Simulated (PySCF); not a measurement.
C₃H₈OSi₂. Atoms are numbered in the order given.

```xyz
14

O     -2.2947    -0.4329     0.3694
Si    -0.9299    -0.3223    -0.6024
C      0.4243    -1.5867    -0.1305
C      1.5569    -0.9093     0.6117
C      1.7227     0.4275     0.6943
Si     0.4453     1.5281    -0.1463
H     -2.2345    -0.0306     1.2434
H     -1.4195    -0.5435    -1.9879
H     -0.0032    -2.4094     0.4707
H      0.8165    -2.0706    -1.0455
H      2.2888    -1.5731     1.0938
H      2.5899     0.8135     1.2425
H     -0.1208     2.5522     0.7862
H      1.0009     2.2534    -1.3294
```

The structure is a stationary point at B3LYP-D3(BJ)/def2-SVP. The structure was generated by enumeration; whether it is a known compound was not checked. One conformer was computed; it need not be the lowest.

Calculation: CAM-B3LYP/def2-TZVP (PySCF).

Atomic charges (e):

| atom | Mulliken | meta-Löwdin | IAO |
|---|---|---|---|
| O1 | -0.53 | -0.75 | -0.80 |
| Si2 | 0.42 | 0.79 | 0.91 |
| C3 | -0.33 | -0.47 | -0.58 |
| C4 | -0.13 | -0.07 | -0.10 |
| C5 | -0.26 | -0.37 | -0.45 |
| Si6 | 0.14 | 0.33 | 0.44 |
| H7 | 0.32 | 0.35 | 0.36 |
| H8 | -0.05 | -0.11 | -0.14 |
| H9 | 0.13 | 0.12 | 0.15 |
| H10 | 0.13 | 0.13 | 0.16 |
| H11 | 0.12 | 0.11 | 0.14 |
| H12 | 0.12 | 0.12 | 0.15 |
| H13 | -0.04 | -0.10 | -0.13 |
| H14 | -0.04 | -0.09 | -0.12 |

Computed Mayer and Wiberg (Löwdin basis) orders of the bonds:
```tsv
bond	Mayer	Wiberg
O1–Si2	1.15	1.63
Si2–C3	0.91	1.06
C3–C4	0.95	1.25
C4–C5	1.87	2.05
Si2–Si6	0.95	1.00
C5–Si6	0.96	1.13
O1–H7	0.89	1.03
Si2–H8	0.95	0.91
C3–H9	0.95	0.84
C3–H10	0.93	0.84
C4–H11	0.95	0.83
C5–H12	0.95	0.85
Si6–H13	0.95	0.93
Si6–H14	0.94	0.93
```
